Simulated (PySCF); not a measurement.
An unknown is described by computed data only.

Formula: C7H9PS.

* Polarisability: 123.5 au [PBE0/def2-SVPD]
* 1H NMR: chemical shifts (computed TMS as zero) by class: 5.95 (2 H), 2.99 (2 H), 2.66 (2 H), 2.38 (2 H), 1.94 (1 H) ppm [GIAO PBE0/pcSseg-1]
* UV, strongest line: among the 10 lowest singlet transitions: S10 at 6.33 eV (196 nm, f = 0.070) [TDDFT PBE0/def2-SVPD]
* NMR, other nuclei: isotropic shieldings of nuclei other than C and H, by class: 273 (1 P), 688 (1 S) ppm [GIAO PBE0/pcSseg-1]
* Rotational structure: rotational constants A, B, C: 1.612, 1.064, 0.795 GHz [PBE0-D3(BJ)/def2-SVP]
* Triplet: lowest triplet excitation (Tamm–Dancoff): 4.26 eV [TDA PBE0/def2-SVPD]
* 13C NMR: chemical shifts (computed TMS as zero) by class: 137.4 (2 C), 79.5 (1 C), 78.5 (1 C), 42.9 (2 C), 31.4 (1 C) ppm [GIAO PBE0/pcSseg-1]
* Dipole: 4.47 D [PBE0/def2-SVPD]

The electronic properties come from PySCF, for the isolated species, density fitting. Levels stand in brackets. One conformer (not necessarily the lowest) at the PBE0-D3(BJ)/def2-SVP geometry, without solvent, vibrations or thermal averaging. NMR values are class means; diastereotopic atoms form classes of their own.

Task: Propose a structure and show how it fits.

Result: Numbering: `[CH:1]#[C:2][CH2:3][P:4]1(=[S:5])[CH2:6][CH:7]=[CH:8][CH2:9]1`. 7 carbons fall into 5 classes; from least to most shielded: alkene CH carbon [C7/C8] (137.4 ppm, 2 C), alkyne carbon [C2] (79.5 ppm), terminal alkyne carbon [C1] (78.5 ppm), ring sp3 carbon bound to phosphorus [C6/C9] (42.9 ppm, 2 C), chain sp3 carbon bound to phosphorus [C3] (31.4 ppm). Hydrogen classes from least to most shielded: 2 H on 2 alkene CH carbons, C7/C8 (5.95 ppm), 2 H on 2 like atoms (sp3 carbon bound to phosphorus), C6/C9 (2.99 ppm), 2 H on an sp3 carbon bound to phosphorus, C3 (2.66 ppm), 2 H on 2 like atoms (sp3 carbon bound to phosphorus), C6/C9 (2.38 ppm), 1 H on a terminal alkyne carbon, C1 (1.94 ppm). The other shieldings belong to: 273 ppm, phosphorus bonded to 3 C and S [P4]; 688 ppm, sulfur bonded to P [S5]. The optimised geometry has point group Cs and is an asymmetric top. Structure: `C#CCP1(=S)CC=CC1`. Computed isomers that give other values at the same levels: `CC/C=P/c1ccsc1` (rotational constant A: 3.969 GHz; this holds for the one conformer computed). The assignments are read from this structure; whether some other isomer fits the data as well wasn't checked.

Wall-clock times with 18 atoms in the input: PBE0/pcSseg-1 NMR shielding, 49 s; PBE0-D3(BJ)/def2-SVP geometry optimisation (2 runs), 64 s to 1.7 min each; TDDFT PBE0/def2-SVPD, 4.7 min. They ran on one thread of Arm Neoverse V1 or Intel Xeon 6975P-C. The times give a sense of scale, and aren't a controlled comparison. The hosts were shared with other jobs, which can slow a run.
